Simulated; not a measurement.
A set of 12 reactions (ligand exchange), with CCSD(T)/CBS values in kJ/mol:

```tsv
reaction	ΔE
`COB(C)N` + `BN` → `BNB(C)N` + CH₃OH	41.9
`O[Si](F)(F)O[SiH3]` + `O[SiH](O)O` → `O[SiH](O)O[Si](O)(F)F` + `O[SiH3]`	-4.4
`[CH3][In]([F])[SH]` + H₂Se → `[CH3][In]([F])[SeH]` + H₂S	-21.6
`[CH3][Al]([F])[N]=C=O` + CH₃NH₂ → `C[NH][Al]([CH3])[F]` + `N=C=O`	55.5
`COB(C)N` + CH₃NH₂ → `CNB(C)N` + CH₃OH	25.3
`O[Si](F)(F)O[SiH3]` + `C=C=C(O)Cl` → `C=C=C(Cl)O[SiH3]` + `O[Si](O)(F)F`	20.1
`[F][Sn-]1[O]C=CC=[O+]1` + NH₃ → `[NH2][Sn][F]` + `O=C/C=C\O`	113.5
`COB(C)N` + H₂S → `COB(N)S` + CH₄	-56.8
`COB(C)N` + NH₃ → `COB(N)N` + CH₄	-77.9
`COB(C)N` + H₂S → `CB(N)S` + CH₃OH	51.9
`O[Si](F)(F)O[SiH3]` + `O[SiH3]` → `O[Si](F)(O[SiH3])O[SiH3]` + H–F	16.4
`[CH3][In]([F])[SH]` + CH₃OH → `C[O][In]([CH3])[SH]` + H–F	39.1
```

Isolated molecules relaxed with PBE0-D4/def2-TZVP; ΔE leaves out vibrations. CCSD(T)/CBS adds triple-zeta CCSD(T) − MP2 to the extrapolated MP2 energy (def2 sets, frozen cores). This one scheme is used for every species. DFT in def2-TZVPP. B3LYP here is the variant with VWN-RPA as its local correlation; programs differ in this. Elements past krypton have def2 core potentials. For In, Se, Sn outer-core shells are correlated without core-valence functions, which leaves a few kJ/mol of doubt a bond. Scalar relativity is left out up to krypton. Each species was taken in one conformer, which may not be the lowest.

Task: Give the mean, mean absolute and largest difference (level minus CCSD(T)/CBS, kJ/mol) for: r2SCAN-D4, PBE0-D4, B3LYP-D4, ωB97X-V, ωB97M-V, PBE, r2SCAN, PBE0, B3LYP, CCSD/def2-TZVPP, CCSD(T)/def2-TZVPP, MP2/def2-QZVPP, MP2/CBS(def2), CCSD/CBS(def2). (An estimate is asked.)

Result: Computed: 
```
             level  mean  mean absolute  largest
         r2SCAN-D4   0.9            3.7     10.7
           PBE0-D4  -0.8            2.7      7.7
          B3LYP-D4   1.1            2.5      9.9
           ωB97X-V   2.0            2.7     11.8
           ωB97M-V   1.7            2.9     10.2
               PBE  -0.7            6.2    -21.3
            r2SCAN   1.2            4.1     12.3
              PBE0   0.2            4.3    -13.9
             B3LYP   2.9            5.8     17.8
   CCSD/def2-TZVPP   1.5            2.7     -5.8
CCSD(T)/def2-TZVPP   0.3            1.7     -7.0
    MP2/def2-QZVPP  -1.5            1.8     -4.8
     MP2/CBS(def2)  -1.8            2.0     -5.6
    CCSD/CBS(def2)   1.3            1.6      3.3
```

The largest T1 diagnostic in the set is 0.019, for `[F][Sn-]1[O]C=CC=[O+]1` (customary mark 0.02).

CCSD(T)/CBS is a level of theory with its own doubt, and the functionals carry their triple-zeta basis error, so these figures describe this set and don't rank the functionals.

Wall-clock times of runs on species here (2 to 14 atoms): PBE0-D4/def2-TZVPP single point (31 runs), 0.15 to 4.6 s each on 2 to 4 threads, plus one NVIDIA H100 GPU for 3 of the runs; B97M-V/def2-TZVPP single point (28 runs), 0.45 to 12 s each on 2 to 4 threads, plus one NVIDIA H100 GPU for one of the runs; MP2/def2-QZVPP single point (23 runs), 3.8 to 32 s each on 2 to 4 threads, plus one NVIDIA H100 GPU for 3 of the runs; PBE0-D4/def2-TZVP vibrational analysis (28 runs), 1.2 s to 3.6 min each on 2 to 4 threads, plus one NVIDIA H100 GPU for one of the runs. They ran on various AMD EPYC, Arm Neoverse and Intel Xeon processors (where recorded). Some hosts and some GPUs were shared with other jobs. The program was a development build.
